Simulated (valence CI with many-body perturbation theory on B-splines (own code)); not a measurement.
# Basis-set convergence for Ds47+

Computed by configuration interaction combined with many-body perturbation theory (CI+MBPT): three valence electrons over a frozen Dirac-Fock core [Kr] 4d10 4f14, radial functions for each j: 9 s, 9 p, 8 d, 6 f, 3 g, 1 h, with the one-electron correlation potential Σ1, the two-electron term Σ2, the three-electron term Σ3, Breit, model QED; selected CI, second order for the rest, scaled by the run's own slope (own B-spline code, finite nucleus).

The last digits are not significant, and no measured levels were compared; by estimate large intervals hold to a few tenths of a per cent, small ones and those within an open d or f shell to about a per cent. The list stops below the first excitations out of the core. The start configuration was taken from a lighter ion of the sequence.

The reference run has the lowest level (5s^2 5p1/2) J=1/2 and an ionisation energy of 2182.75 eV. Its largest variational space holds 4157 state functions.

Levels are named by their leading jj configuration (3d3/2^4 stands for four electrons in 3d with j = 3/2), which in mixed levels can hold well under half, so a name can repeat and another be missing. Letters in brackets count levels of one name in rising energy.

Changed runs:
A. basis 6 s, 6 p, 5 d, 3 f, 1 g
B. basis 5 s, 5 p, 4 d, 2 f

Excitation energies of the reference run in cm⁻¹, and shifts in cm⁻¹:

| Level | Reference | A | B |
| --- | --- | --- | --- |
| (5s 5p1/2^2) J=1/2 | 874699 | +11 | +61 |
| (5s^2 5p3/2) J=3/2 | 1956420 | -105 | -190 |
| (5s 5p1/2 5p3/2) J=3/2 [a] | 2733310 | -283 | -644 |
| (5s 5p1/2 5p3/2) J=5/2 | 2794570 | -138 | -215 |
| (5s 5p1/2 5p3/2) J=3/2 [b] | 2867530 | -29 | +97 |
| (5s 5p1/2 5p3/2) J=1/2 | 2872620 | -42 | +24 |
| Ionisation energy (eV) | 2182.75 | -0.045 | -0.10 |

Cost: 3 timed runs behind this took 65 to 81 s of wall time each, on one thread of Arm Neoverse V1. The hosts were shared with other jobs.
